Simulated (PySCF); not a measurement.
PySCF was given this input:
```python
from pyscf import gto, scf, dft

mol = gto.M(
    atom='''
O     2.41966445    0.54915492    1.01634452
Si    1.48191774   -0.57204244    0.34690024
O     2.03260469   -1.04435286   -1.09021570
O     1.25150703   -1.81904426    1.33614288
O     0.02661772    0.12019069    0.08958886
Si   -1.47780590    0.59064918   -0.33319711
O    -1.30736670    1.79681927   -1.38411950
O    -2.20575138   -0.68591695   -0.98988622
O    -2.22027904    1.06800434    1.01014567
H     2.93417376    1.20192621    0.54228766
H     1.95468479   -1.92615436   -1.45393622
H     1.29122476   -1.77906642    2.29158328
H    -1.25510346    1.70767692   -2.33541225
H    -2.78545595   -1.29040763   -0.52660267
H    -2.17306407    1.94669000    1.38623266
''',
    basis='pcseg-1',
    charge=1,
    spin=1,
    verbose=4,
)

mf = dft.UKS(mol)
mf.xc = 'b3lyp'
mf = mf.density_fit(auxbasis='def2-universal-jkfit')
mf.kernel()
```

Task: Give the nuclear repulsion energy at the level DF-B3LYP/pcseg-1 (PySCF).

Result: 729.9326 Eh

Task: Estimate the number of basis functions that DF-B3LYP/pcseg-1 returns for this input.

Result: 164

Task: Estimate the <S^2> that DF-B3LYP/pcseg-1 returns for this input.

Result: 0.755

Task: Estimate the HOMO energy that DF-B3LYP/pcseg-1 returns for this input.

Result: -13.33 eV

Task: Estimate the total energy that DF-B3LYP/pcseg-1 returns for this input.

Result: -1109.0903 Eh

These values belong to the state on which the SCF converged, which isn't shown to be the lowest.

Task: Roughly what does it cost on one core?

Result: around 60 core-seconds (rough).
